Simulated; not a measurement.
Basis-set extrapolation for CH6AlNO2Si (PBE0-D4/def2-TZVP geometry, frozen core, the Gaussian-basis code of the program). Multiplicity 1, RHF reference.

```csv
,def2-TZVPP,def2-QZVPP
HF,-776.584993,-776.612974
MP2 correlation,-1.040922,-1.120206
CCSD(T) correlation,-1.122799,not run
```

Energies in hartree. Use E(X) = E(∞) + A·exp(−7.88·√X) for Hartree–Fock and E(X) = E(∞) + B·X^(−2.97) for correlation, with X = 3 and 4, and add CCSD(T) minus MP2 of the smaller set to the MP2 limit.

Question: What is the CCSD(T) energy at the basis-set limit?

Answer: HF limit: -776.612974 + (-0.027981) × 0.13774 = -776.61683. MP2 limit: -1.120206 + (-0.079284) × 0.74074 = -1.17893. Higher-order term: -1.122799 − (-1.040922) = -0.08188. Total: -777.87764 hartree, 4.62 eV below CCSD(T)/def2-TZVPP.

Wall times of runs on this molecule (12 atoms): PBE0-D4/def2-TZVPP single point, 3.9 s; CCSD(T)/def2-TZVPP single point, 4.7 min. They ran on 4 threads of Arm Neoverse V2. The hosts were shared, so the times are rough. The program was a development build.
